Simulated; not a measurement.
Results of a calculation; reference values are marked as such.
Removal energies from the californium ion Cf9+, [Hg] 5f4 6p5, by Delta-SCF beside the eigenvalue of the level emptied. Code: a radial shooting solver on a logarithmic mesh with Libxc functionals. Model: scalar-relativistic Kohn-Sham, PBEsol, spin-polarised, spherical densities, finite nucleus; Fermi nuclear charge, rms radius of each element as measured or else 0.836 A^(1/3) + 0.57 fm. Open shells are filled with parallel spins first.

removed from,final configuration,Delta-SCF (eV),-eigenvalue (eV)
6p,[Hg] 5f4 6p4,151.35,143.86
5f,[Hg] 5f3 6p5,154.65,143.91
6s,[Xe] 4f14 5d10 5f4 6s1 6p5,193.52,184.92
5d,[Xe] 4f14 5d9 5f4 6s2 6p5,283.49,271.42

Cost: 5 timed runs behind this took 0.28 to 0.29 s of wall time each (median 0.29 s), on one thread (processor not recorded).
